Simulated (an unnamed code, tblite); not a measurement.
Removing and adding an electron: C12H24O18Sn6 (started as a model of: [RSn(O)(O2CR')]6, R = H, R' = Me). Charge 0, multiplicity 1. Geometry: PBE-D4/def2-SVP. The unnamed code, gas phase; energy differences of separate SCF runs; the oxidised species was run as a doublet alone; the reduced species was run as a doublet alone.

Cartesian coordinates in Å:
```
Sn -1.528 1.664 -1.158
O -0.497 0.058 -2.098
Sn -0.236 -1.986 -1.571
O -0.490 -2.026 0.540
Sn -1.519 -0.749 1.894
O -1.608 1.130 0.900
O 0.489 2.025 -0.540
Sn 1.518 0.749 -1.894
O 1.607 -1.130 -0.900
Sn 1.527 -1.665 1.158
O 0.496 -0.059 2.098
Sn 0.235 1.986 1.571
O -1.093 2.810 -2.986
O 1.075 2.271 -3.421
C -0.012 2.893 -3.653
C -0.031 3.797 -4.866
O -2.017 3.704 -0.489
O -0.693 3.969 1.343
C -1.546 4.371 0.488
C -2.078 5.776 0.671
O 0.688 -2.221 -3.556
O 1.998 -0.368 -3.730
C 1.534 -1.477 -4.149
C 2.066 -1.979 -5.474
O 0.693 -3.969 -1.344
O 2.017 -3.704 0.489
C 1.547 -4.371 -0.489
C 2.081 -5.774 -0.673
O -1.075 -2.271 3.421
O 1.092 -2.811 2.986
C 0.012 -2.892 3.654
C 0.031 -3.795 4.868
O -1.999 0.368 3.730
O -0.689 2.221 3.556
C -1.535 1.477 4.149
C -2.067 1.978 5.474
H -3.145 1.340 -1.640
H -0.748 4.625 -4.721
H 0.984 4.179 -5.080
H -0.365 3.201 -5.740
H -2.927 5.738 1.384
H -1.300 6.427 1.109
H -2.447 6.181 -0.288
H -1.732 -2.652 -2.094
H 2.385 -1.134 -6.110
H 2.954 -2.615 -5.274
H 1.309 -2.602 -5.983
H 2.936 -5.733 -1.380
H 2.445 -6.182 0.287
H 1.307 -6.425 -1.118
H -3.137 -1.295 1.697
H 0.748 -4.624 4.723
H 0.366 -3.198 5.741
H -0.984 -4.176 5.083
H -2.374 1.131 6.114
H -1.315 2.611 5.978
H -2.963 2.603 5.276
H 3.136 1.294 -1.698
H 3.144 -1.340 1.640
H 1.731 2.651 2.094
```

In the def2 sets Sn takes a core potential; there is no spin–orbit coupling. The xTB rows come from tblite. B3LYP takes the VWN-RPA correlation. Single mean-field runs in def2-SVP are fitted with def2-universal-jkfit.

```tsv
level	−HOMO (eV)	vertical IE (eV)	−LUMO (eV)	vertical EA (eV)	HOMO–LUMO gap (eV)	IE − EA (eV)	remarks
GFN1-xTB	11.83	13.36	8.64	7.06	3.19	6.30	–
PBE-D4/def2-SVP	6.28	–	2.14	0.56	4.15	–	HOMO above zero (-1 doublet)
PBE0-D4/def2-SVP	7.92	9.10	1.35	0.28	6.58	8.83	HOMO above zero (-1 doublet)
```

Problem. Estimate the rows for GFN2-xTB, B3LYP-D4/def2-SVP.

Solution. 
```
            level  −HOMO (eV)  vertical IE (eV)  −LUMO (eV)  vertical EA (eV)  HOMO–LUMO gap (eV)  IE − EA (eV)                       remarks
         GFN2-xTB       11.43             12.85        9.01              7.47                2.41          5.37                             –
B3LYP-D4/def2-SVP        7.66              8.98        1.59              0.44                6.07          8.54  HOMO above zero (-1 doublet)
```

Run but left out: PBE-D4/def2-SVP (charge +1 doublet: an occupied level 0.00 eV above an empty one).   A HOMO above zero means that the electron is unbound at that level or that self-interaction error raises the level; the energy of removing that electron tells which. Raw xTB energy differences between charge states are shifted by several eV; the methods need an empirical correction for them. Sets without diffuse functions give affinities that are too small.

Wall time of the runs with 60 atoms in the input: PBE-D4/def2-SVP single point in the unnamed code (2 runs), 4.5 to 6.5 s each on one NVIDIA H100 GPU, with 4 threads; B3LYP-D4/def2-SVP single point in the unnamed code (3 runs), 8 to 25 s each on one NVIDIA H100 GPU, with 4 threads; PBE0-D4/def2-SVP single point in the unnamed code (3 runs), 8.1 to 26 s each on one NVIDIA H100 GPU, with 4 threads. They ran on 4 threads of AMD EPYC 7R13, plus one NVIDIA H100 GPU. Each time covers all that its run computed. The hosts and some GPUs were shared with other jobs. The unnamed code was a development build.
